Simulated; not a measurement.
Reactions of C4H9F3O2Sn, SMILES `C[O][SnH]([CH3])[O]CC(F)(F)F`.

Computed with an electronic-structure code on PBE0-D4/def2-TZVP structures; ΔE is electronic, products minus reactants. CCSD(T)/CBS is the MP2 limit (def2-TZVPP, def2-QZVPP) plus CCSD(T) − MP2 in def2-TZVPP, frozen cores. This one scheme is used for every species, atoms too. No spin–orbit coupling; open shells (•) take unrestricted orbitals. Spin–orbit coupling would lower the free atoms: a little for C, F, O; strongly for Sn. Elements past krypton have def2 core potentials. For Se, Sn outer-core shells are correlated without core-valence functions, so the limit isn't a true one: a few kJ/mol of doubt a bond, and 10 to 20 or more in all where bonds break to atoms. Scalar relativity is left out up to krypton. Each species was taken in one conformer, which may not be the lowest. Close contacts that the SMILES don't draw, and that count in the energies: F···Al 2.03 Å in `[F][Al]([F])[O]CC(F)(F)F`.

(1) Order these by ΔE at CCSD(T)/CBS, lowest first. (Best estimate.)
A. `C[O][SnH]([CH3])[O]CC(F)(F)F` → `C[O][Sn][CH3]` + `OCC(F)(F)F`
B. `C[O][SnH]([CH3])[O]CC(F)(F)F` + propene → `C=C[CH2][SnH]([CH3])[O]C` + `OCC(F)(F)F`
C. `C[O][SnH]([CH3])[O]CC(F)(F)F` + `[OH][Al]([F])[F]` → `[F][Al]([F])[O]CC(F)(F)F` + `C[O][SnH]([CH3])[OH]`
D. `C[O][SnH]([CH3])[O]CC(F)(F)F` + H₂ → `CC(F)(F)F` + `C[O][SnH]([CH3])[OH]`
E. `C[O][SnH]([CH3])[O]CC(F)(F)F` + H₂S → `C[O][SnH]([CH3])[SH]` + `OCC(F)(F)F`
F. `C[O][SnH]([CH3])[O]CC(F)(F)F` + H₂Se → `C[O][SnH]([CH3])[SeH]` + `OCC(F)(F)F`
G. `C[O][SnH]([CH3])[O]CC(F)(F)F` → 4 C• + 3 F• + 9 H• + 2 O• + Sn•
H. `C[O][SnH]([CH3])[O]CC(F)(F)F` + NH₃ → `C[O][SnH]([CH3])[NH2]` + `OCC(F)(F)F`

Largest T1 diagnostic: 0.017, for `C[O][Sn][CH3]`.

Results:

(1) D (-106.2 kJ/mol), F (-49.9 kJ/mol), E (-29.9 kJ/mol), C (+2.8 kJ/mol), H (+40.7 kJ/mol), B (+53.0 kJ/mol), A (+62.6 kJ/mol), G (+7208.7 kJ/mol).

Wall-clock times of runs on species here (2 to 19 atoms): PBE0-D4/def2-TZVPP single point (16 runs), 0.05 to 47 s each on 2 to 6 threads, plus one NVIDIA H100 GPU for 7 of the runs; PBE0-D4/def2-TZVP vibrational analysis (9 runs), 0.15 to 60 s each on 2 to 4 threads, plus one NVIDIA H100 GPU for one of the runs. They ran on AMD EPYC 7R13 or AMD EPYC 9R45 (where recorded). Some hosts and some GPUs were shared, so the times are rough. The program was a development build.
